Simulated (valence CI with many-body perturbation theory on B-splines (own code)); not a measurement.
Values are calculated unless marked as measured or tabulated.
## From CI to CI+MBPT in Og¹⁴⁺

Method: configuration interaction combined with many-body perturbation theory (CI+MBPT): four valence electrons over a frozen Dirac-Fock core [Rn] 5f14, radial functions for each j: 9 s, 9 p, 10 d, 8 f, 5 g, 3 h, 1 i, with the one-electron correlation potential Σ1 (screened to all orders), the two-electron term Σ2, the three-electron term Σ3, Breit, model QED; selected single and double excitations, second order for the rest (own B-spline code, finite nucleus).

No measured spectrum was set against this ion. As an estimate, terms of the open shell hold to 2 to 4 % of their energy, and close levels can change places. Core correlation moves these levels by up to 17000 cm⁻¹, and in measured spectra 5 to 20 % of such shifts remained as error; rates that hang on mixing are uncertain with them. The list stops below the first excitations out of the core. The start configuration was taken from a lighter ion of the sequence.

Each rung adds one term. CI alone is the Dirac-Coulomb CI over the frozen core; QED comes last and gives the full result, which names the levels. Energies are above (6d3/2^4) J=0 on the same rung, in cm⁻¹.

Levels are named by their leading jj configuration (3d3/2^4 stands for four electrons in 3d with j = 3/2), which in mixed levels can hold well under half, so a name can repeat and another be missing. Letters in brackets count levels of one name in rising energy.

| Level | CI alone |
| --- | --- |
| (6d3/2^3 6d5/2) J=1 | 58894 |
| (6d3/2^3 6d5/2) J=4 | 75381 |
| (6d3/2^3 6d5/2) J=2 | 76235 |
| (6d3/2^3 6d5/2) J=3 | 81004 |
| (6d3/2^2 6d5/2^2) J=0 [a] | 128737 |
| (6d3/2^2 6d5/2^2) J=2 [a] | 129604 |
| (6d3/2^2 6d5/2^2) J=4 [a] | 133660 |
| (6d3/2^2 6d5/2^2) J=3 [a] | 135087 |
| (6d3/2^2 6d5/2^2) J=5 | 141534 |
| (6d3/2^2 6d5/2^2) J=1 | 143618 |
| (6d3/2^2 6d5/2^2) J=6 | 146304 |
| (6d3/2^2 6d5/2^2) J=3 [b] | 149570 |
| (6d3/2^2 6d5/2^2) J=2 [b] | 150822 |
| (6d3/2^2 6d5/2^2) J=4 [b] | 151373 |
| (6d3/2^2 6d5/2^2) J=2 [c] | 165100 |
| (6d3/2^2 6d5/2^2) J=4 [c] | 172490 |

What do these energies become with core correlation, Breit and QED?

(6d3/2^3 6d5/2) J=1 61989 (+3095); (6d3/2^3 6d5/2) J=4 78106 (+2725); (6d3/2^3 6d5/2) J=2 79174 (+2939); (6d3/2^3 6d5/2) J=3 83635 (+2631); (6d3/2^2 6d5/2^2) J=0 [a] 135671 (+6933); (6d3/2^2 6d5/2^2) J=2 [a] 135836 (+6233); (6d3/2^2 6d5/2^2) J=4 [a] 139822 (+6162); (6d3/2^2 6d5/2^2) J=3 [a] 140942 (+5855); (6d3/2^2 6d5/2^2) J=5 147146 (+5611); (6d3/2^2 6d5/2^2) J=1 150205 (+6588); (6d3/2^2 6d5/2^2) J=6 151889 (+5585); (6d3/2^2 6d5/2^2) J=3 [b] 155397 (+5827); (6d3/2^2 6d5/2^2) J=2 [b] 156976 (+6154); (6d3/2^2 6d5/2^2) J=4 [b] 157262 (+5890); (6d3/2^2 6d5/2^2) J=2 [c] 172235 (+7135); (6d3/2^2 6d5/2^2) J=4 [c] 177817 (+5327).

How does the ionisation energy move along the ladder, and which term matters most?

CI alone 250.96, + Σ1 253.20, + Σ2 254.38, + Σ3 254.36, + Breit 254.20, + QED 254.24 eV. The largest step is Σ1, 2.23 eV.

Time and hardware: the run behind this took 4.3 min (wall time) on one thread of Arm Neoverse V2. The host was shared with other jobs, which can slow a run.
